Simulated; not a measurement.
Reaction (formal exchange of groups at the Al–S bond): `C[SiH2][AlH][S][AlH2]` + `[SnH4]` → `C[SiH2][AlH][SnH3]` + `[AlH2][SH]`

Calculated with an electronic-structure code (gas phase, PBE0-D4/def2-TZVP geometries, no zero-point term in ΔE). CCSD(T)/CBS adds triple-zeta CCSD(T) − MP2 to the extrapolated MP2 energy (def2 sets, frozen cores). This one scheme is used for every species. DFT in def2-TZVPP. def2 core potentials past Kr. For Sn outer-core shells are correlated without core-valence functions, which leaves a few kJ/mol of doubt a bond. One conformer a species, not always the lowest.

```csv
level,ΔE (kJ/mol)
PBE-D4,73.0
r2SCAN-D4,81.5
ωB97X-V,82.1
ωB97M-V,84.3
PBE0,73.3
SCS-MP2/def2-TZVPP,83.7
HF/def2-QZVPP,80.4
CCSD/CBS(def2),75.1
```

(1) What does CCSD(T)/CBS give? (An estimate is asked.)

Largest T1 diagnostic among the species: 0.013.

Results:

(1) The program gave: +77.3 kJ/mol. The listed levels differ from it by -4.3, 4.2, 4.8, 7.0, -4.0, 6.4, 3.1, -2.2 kJ/mol.

From PBE to PBE0 (25 % exact exchange), in def2-TZVPP and without D4, ΔE moves by +4.5 kJ/mol. The D4 term adds +6.9 kJ/mol with B3LYP and +3.7 kJ/mol with PBE0; it sums over pairs of atoms, weighted by their polarisabilities, and B3LYP, whose exchange is more repulsive, gets the larger term.

CCSD(T)/CBS has its own doubt, a few kJ/mol and more with outer-core shells, so smaller differences from it don't rank the levels.

B3LYP here is the variant with VWN-RPA as its local correlation; programs differ in this.

Wall-clock times of runs on species here (5 to 13 atoms): PBE-D4/def2-TZVPP single point (4 runs), 0.71 to 4 s each; B97M-V/def2-TZVPP single point (3 runs), 2.1 to 14 s each; PBE0-D4/def2-TZVP vibrational analysis (3 runs), 22 s to 4.6 min each; CCSD(T)/def2-TZVPP single point (4 runs), 4.3 s to 13 min each. They ran on 2 to 4 threads of AMD EPYC 7R13 or Arm Neoverse V1 (where recorded). Some hosts were shared, and the program was a development build.
